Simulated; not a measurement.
Results of a calculation; reference values are marked as such.
Q: Ionisation of neutral hassium, [Rn] 5f14 6d6 7s2, to Hs+, [Rn] 5f14 6d5 7s2, under several functionals. Scalar-relativistic Kohn-Sham, spin-polarised, spherical densities, finite nucleus; open shells are filled with parallel spins first (spin-orbit coupling, left out, can overturn this in heavy ions); a radial shooting solver on a logarithmic mesh with Libxc functionals. Known Delta-SCF values: BLYP 8.045 eV. What does PBE give, and what is its highest occupied eigenvalue?

A: 7.953 eV by Delta-SCF; the 6d eigenvalue is -3.865 eV. NIST: 7.6 eV (semi-empirical).

Timing: 16 timed runs behind this took 0.36 to 0.65 s of wall time each (median 0.46 s), on one thread (processor not recorded).
